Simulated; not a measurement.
Born–Oppenheimer molecular dynamics of CH₉NOSi (13 atoms, charge 0, multiplicity 1). It starts at the highest image of a converged band, a first-order saddle point between two minima.

Theory: RKS PBE/def2-SVP.

```json
{
 "ensemble": "NVE (velocity Verlet)",
 "time step": "0.5 fs",
 "steps asked": "200",
 "starting velocities drawn for": "100 K",
 "seed": "8715"
}
```

First frame:

```xyz
13
Properties=species:S:1:pos:R:3
Si -0.942 -0.450 0.386
H -0.857 -0.934 -1.321
H -2.448 -0.492 0.311
H -0.695 0.347 1.665
N 0.097 -1.796 0.737
H -0.395 0.119 -1.385
O -0.282 1.008 -0.677
C 1.008 1.583 -0.440
H 0.355 -1.993 1.707
H 0.141 -2.621 0.136
H 1.234 2.303 -1.250
H 1.800 0.804 -0.396
H 0.985 2.123 0.527
```

Problem. What does the run give?

Solution. All steps were run.

| Item | Value |
| --- | --- |
| steps done | 200 |
| time covered | 100 fs |
| mean temperature over the second half | 1031 K |
| spread of the potential energy over the second half | 7.1 meV per atom |
| mean potential energy of the second half above the start | -101.8 meV per atom |

The conserved energy stayed within 0.095 meV per atom of its start (net change 0.029 meV per atom), so the integration is sound. The system heated up, since it started high on the potential surface and ran downhill. A run of 0.1 ps of so small a system gives no equilibrium averages. The orbitals stay closed-shell, which can raise the energy where a bond breaks towards radicals; this wasn't checked here.

Problem. What happens to the structure?

Solution. The step under study would form Si1–O7, H2–H6 and break Si1–H2, H6–O7. These pairs go: Si1–O7 1.92 → 1.62 Å, H2–H6 1.15 → 0.80 Å, Si1–H2 1.78 → 9.69 Å, H6–O7 1.14 → 9.40 Å. In the last frame they stand as after the step (other bonds may differ from the relaxed reactants and products). It ends as CH7NOSi + H2. Pairs count as bonded within 1.25 times the sum of covalent radii (0.12 Å more for H–H). The details hang on the random start.

Problem. How do temperature and energy run in time?

Solution. 
```csv
time (fs),T (K),potential energy less start (eV),conserved less start (meV/atom)
0.0,100,0.000,0.00
8.0,44,0.080,0.06
16.0,80,0.029,0.05
24.0,393,-0.416,0.03
32.0,1002,-1.282,0.00
40.0,1139,-1.477,0.00
48.0,954,-1.214,0.06
56.0,1075,-1.387,0.03
64.0,1051,-1.351,0.04
72.0,933,-1.184,0.09
80.0,1105,-1.429,0.06
88.0,1011,-1.295,0.05
96.0,979,-1.249,0.04
```

The run took 6.1 min on 2 threads of Arm Neoverse V1, on a shared host, peak memory 0.14 GiB.
